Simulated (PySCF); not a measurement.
Species: C3H8O3Si.
SMILES with atom numbers: `[CH3:1][O:2][SiH:3]1[O:4][CH2:5][CH2:6][O:7]1`

Geometry (GFN2-xTB, Å), atoms numbered from 1 in this order:
```xyz
15
C3H8O3Si angstrom
C      2.873   -0.589    0.137
O      1.661   -0.128   -0.376
Si     0.312    0.200    0.425
O     -0.517    1.344   -0.387
C     -1.834    0.952   -0.631
C     -2.066   -0.432    0.021
O     -0.822   -0.978    0.341
H      3.654   -0.356   -0.587
H      2.834   -1.669    0.294
H      3.102   -0.106    1.088
H      0.531    0.599    1.809
H     -2.512    1.699   -0.209
H     -1.983    0.907   -1.714
H     -2.585   -1.114   -0.655
H     -2.652   -0.322    0.940
```

Probes without a nucleus sit at each ring's centroid and 1 Å off its mean plane on both sides; NICS is minus the shielding there, NICSzz its component along the normal. Level: GIAO PBE0/pcSseg-1 (PySCF, non-relativistic, gas phase) on the GFN2-xTB geometry, one conformer.

Ring bond lengths (Å), with Mayer bond orders in brackets: Si3–O4 1.629 (1.01), O4–C5 1.395 (0.90), C5–C6 1.547 (1.03), C6–O7 1.395 (0.90), O7–Si3 1.638 (0.99).

Problem. Give the NICS values of each ring in ppm.

Solution. 
| ring | type | NICS(0) | NICS(1), two faces | NICS(1)zz, two faces | rms pucker (Å) | centre to ring atoms, mean (Å) |
| --- | --- | --- | --- | --- | --- | --- |
| Si3–O4–C5–C6–O7 | 5-membered ring with 2 O and Si; formal bonds all single | -7.3 | -2.5 / -2.5 | -5.2 / -4.2 | 0.08 | 1.29 |

Problem. What do they say, and how far can they be read as aromaticity?

Solution. 
- Si3–O4–C5–C6–O7: mean NICS(1)zz -4.7 ppm, shielded. Si3, C5, C6 have four or more neighbours, so the value isn't read as a sign of a π ring current.

Problem. What is the mean of the two in-plane components of NICS at the second NICS(1) probe listed for ring Si3–O4–C5–C6–O7, 1 Å off the ring?

Solution. The isotropic value is a third of the trace: (3 × -2.5 − (-4.2))/2 = -1.6 ppm.

Problem. List the ring angles and the Hirshfeld charges of the ring atoms.

Solution. 
- Si3–O4–C5–C6–O7: Si3 97.3° (+0.500 e), O4 111.7° (-0.242 e), C5 108.6° (+0.003 e), C6 108.3° (+0.003 e), O7 110.3° (-0.248 e); sum 536.2° against 540° for a flat convex ring.

Problem. How shielded are the nuclei of the rings and their hydrogens (means over atoms taken as equivalent)?

Solution. 
```
   atoms                 environment  σ isotropic (ppm)  principal values of the symmetric part, first atom (ppm)
     Si3        oxygen-bound silicon              380.5                                       349.7, 378.4, 413.5
 O4 (×2)          silyl ether oxygen              292.4                                       229.1, 286.3, 369.9
 C5 (×2)  sp3 carbon bound to oxygen              122.6                                        94.6, 110.0, 164.6
     H11               Si–H hydrogen              27.24                                          23.9, 24.6, 33.2
H12 (×2)          methylene hydrogen              27.63                                          23.7, 25.7, 33.8
H13 (×2)          methylene hydrogen              27.45                                          22.8, 25.6, 34.1
```

Timing: a run of the PBE0/pcSseg-1 NMR shielding calculation behind this (15 atoms in its input) took 20 s (wall time) on one thread of Intel Xeon at 2.6 GHz, with a peak memory of 0.75 GiB. The host was shared, so the time is rough.
